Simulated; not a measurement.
Results of a calculation; reference values are marked as such.
All-electron atom: K in [Ar] 4s0.5 4p0.5 (fractional occupations, a model configuration). Code: a radial shooting solver on a logarithmic mesh with Libxc functionals. Model: scalar-relativistic Kohn-Sham, BP86, spin-polarised, spherical densities, finite nucleus; open shells are filled with parallel spins first; Fermi nuclear charge, rms radius 3.4349 fm.

Radial electron density D(r) = 4 pi r^2 rho(r):

r (bohr),D(r) (e/bohr),spin D(r)
0.003063,0.5066,0.0000612
0.003566,0.6715,0.0000811
0.004118,0.8746,0.000106
0.004794,1.152,0.000139
0.005537,1.489,0.000180
0.006394,1.917,0.000231
0.007444,2.489,0.000299
0.008597,3.169,0.000380
0.01001,4.059,0.000486
0.01156,5.090,0.000607
0.01346,6.400,0.000760
0.01554,7.866,0.000928
0.01795,9.550,0.00112
0.02089,11.55,0.00133
0.02413,13.59,0.00155
0.02809,15.82,0.00176
0.03244,17.88,0.00193
0.03746,19.73,0.00203
0.04361,21.24,0.00205
0.05037,22.08,0.00194
0.05864,22.19,0.00169
0.06772,21.53,0.00134
0.07821,20.24,0.000946
0.09105,18.50,0.000613
0.1051,16.95,0.000550
0.1224,15.94,0.000956
0.1414,15.98,0.00193
0.1646,17.19,0.00354
0.1901,19.17,0.00537
0.2195,21.29,0.00694
0.2555,22.73,0.00758
0.2951,22.56,0.00670
0.3436,20.39,0.00425
0.3968,16.78,0.00147
0.4582,12.51,-0.0000778
0.5335,8.502,0.00151
0.6161,6.075,0.00674
0.7172,5.241,0.0148
0.8283,5.655,0.0215
0.9643,6.457,0.0230
1.114,6.779,0.0174
1.286,6.317,0.00735
1.497,5.098,-0.00102
1.729,3.647,0.000718
2.013,2.235,0.0178
2.325,1.251,0.0479
2.685,0.6506,0.0864
3.126,0.3435,0.128
3.61,0.2368,0.163
4.202,0.2077,0.188
4.853,0.1964,0.192
5.605,0.1750,0.174
6.525,0.1377,0.138
7.535,0.09615,0.0961
8.772,0.05624,0.0562
10.13,0.02870,0.0287
11.79,0.01166,0.0117
13.62,0.004085,0.00408
15.73,0.001167,0.00117
18.31,0.0002461,0.000246

D(r) has 3 maxima, at r = 0.0554, 0.270, 1.10 bohr, and minima at 0.130, 0.723 bohr, inside which lie 2.15, 10.36 electrons.

The run behind this needed 0.14 s of wall time on one thread (processor not recorded).
